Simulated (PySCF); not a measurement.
The aim was a calculation of C4H11Al (SMILES [CH3][AlH][CH](C)C), singlet, at a GFN2-xTB geometry (such geometries of metal compounds can be far from the true shape) with TPSS/6-31G (PySCF).

The PySCF input:
```python
from pyscf import gto, scf, dft

mol = gto.M(
    atom='''
Al   -0.24910902   -0.22541818    1.01234110
H    -1.18658098   -1.39797787    1.41097880
C     0.11723947    1.22183194    2.32532615
H     1.18426199    1.46136517    2.41104898
H    -0.22201439    0.93332416    3.32780001
H    -0.38650158    2.16640573    2.08861440
C     0.44471674   -0.36775036   -0.88321673
C     0.34485368    0.94380049   -1.67728681
C    -0.37873862   -1.48081888   -1.55114719
H     1.50327386   -0.67779362   -0.92743275
H     0.74467582    0.82822280   -2.68624631
H    -0.69371918    1.26503910   -1.75914632
H     0.90331417    1.73655577   -1.17870988
H    -0.33104736   -2.39425517   -0.95250455
H    -0.01811609   -1.70588090   -2.55581126
H    -1.42755680   -1.18694775   -1.62107781
''',
    basis='6-31g',
    verbose=3,
)

mf = dft.RKS(mol)
mf.xc = 'tpss,lyp'
mf.kernel()
```

What the program printed (banner, timings and long lists left out):

```
converged SCF energy = -401.473651261309
```

Task: What went wrong, and how is it mended?

Result: The correlation part of another functional was typed. The run ends without an error, but with the wrong result: -401.47365 Eh against -401.45275 Eh for the correct input (-13.12 kcal/mol). Signs: functional in use tpss,lyp in place of tpss. Mend: 'tpss'.
```diff
 mf = dft.RKS(mol)
-mf.xc = 'tpss,lyp'
+mf.xc = 'tpss'
 mf.kernel()
```
